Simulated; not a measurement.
Reactions of `CB(N)S`.

Calculated with an electronic-structure code (gas phase, PBE0-D4/def2-TZVP geometries, no zero-point term in ΔE). CCSD(T)/CBS is the MP2 limit (def2-TZVPP, def2-QZVPP) plus CCSD(T) − MP2 in def2-TZVPP, frozen cores. This one scheme is used for every species. Functionals use def2-TZVPP. B3LYP here is the variant with VWN-RPA as its local correlation; programs differ in this. For Br outer-core shells are correlated without core-valence functions, which leaves a few kJ/mol of doubt a bond. Scalar relativity is left out up to krypton. One conformer a species, not always the lowest.

| reaction | CCSD/CBS(def2) (kJ/mol) | B3LYP-D4 (kJ/mol) | ωB97X-V (kJ/mol) | MP2/CBS(def2) (kJ/mol) | CCSD(T)/CBS(def2) (kJ/mol) |
| --- | --- | --- | --- | --- | --- |
| `CB(N)S` → `CNBS` | 74 | 71 | 71 | 78 | 74 |
| `CB(N)S` + CH₃OH → `COB(C)N` + H₂S | -54 | -55 | -54 | -48 | -52 |
| `CB(N)S` + CH₃OH → `COB(N)S` + CH₄ | -108 | -114 | -110 | -110 | -109 |
| `CB(N)S` + HBr → `CB(S)Br` + NH₃ | 27 | 32 | 31 | 18 | 24 |
| `CB(N)S` + HCl → `NB(S)Cl` + CH₄ | -80 | -84 | -82 | -86 | -81 |

Largest T1 diagnostic: 0.012, for `CNBS`.

Wall-clock times of runs on species here: PBE0-D4/def2-TZVP vibrational analysis (11 runs), 1.5 s to 2.4 min each. They ran on 2 to 4 threads of AMD EPYC 7R13 or Arm Neoverse V1 (where recorded), plus one NVIDIA H100 GPU for one of the runs. Some shared hosts and GPUs; development build.
